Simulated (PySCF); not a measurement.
HO4Re, singlet, at a GFN2-xTB geometry (it has a straight Re–O–H unit, where the true molecule is bent, so the results below, the dipole moment above all, are those of the straight form) (core potentials on Re).

Here is a job for PySCF.
```python
from pyscf import gto, scf, dft

mol = gto.Mole()
mol.atom = '''
    Re    0.00720066   -0.00566485   -0.00452696
    O     0.99984338    0.87729986   -1.01190406
    O     1.02680502   -0.75889430    1.07844451
    O    -0.61787859   -1.22670310   -0.95221699
    O    -1.23740653    0.97348381    0.77794252
    H    -1.91095539    1.50337347    1.20139455
'''
mol.basis = 'def2-tzvpp'
mol.ecp = {'Re': 'def2-tzvpp'}
mol.verbose = 4
mol.build()

mf = dft.RKS(mol)
mf.xc = 'tpss'
mf = mf.density_fit(auxbasis='def2-universal-jkfit')
mf.kernel()
```

Question: What does this run give for the HOMO-LUMO gap, nuclear repulsion energy, number of basis functions, total energy, dipole moment, Mulliken (on the basis functions themselves) charges in atom order?

Answer: 
| Item | Result |
|---|---|
| HOMO-LUMO gap | 5.24 eV |
| nuclear repulsion energy | 234.6938 Eh |
| number of basis functions | 194 |
| total energy | -380.1288 Eh |
| dipole moment | 4.71 D |
| Mulliken (on the basis functions themselves) charges in atom order | Re1 1.31, O2 -0.38, O3 -0.38, O4 -0.38, O5 -0.41, H6 0.24 |

Question: Roughly what does it cost on one core?

Answer: very roughly 28 core-seconds.
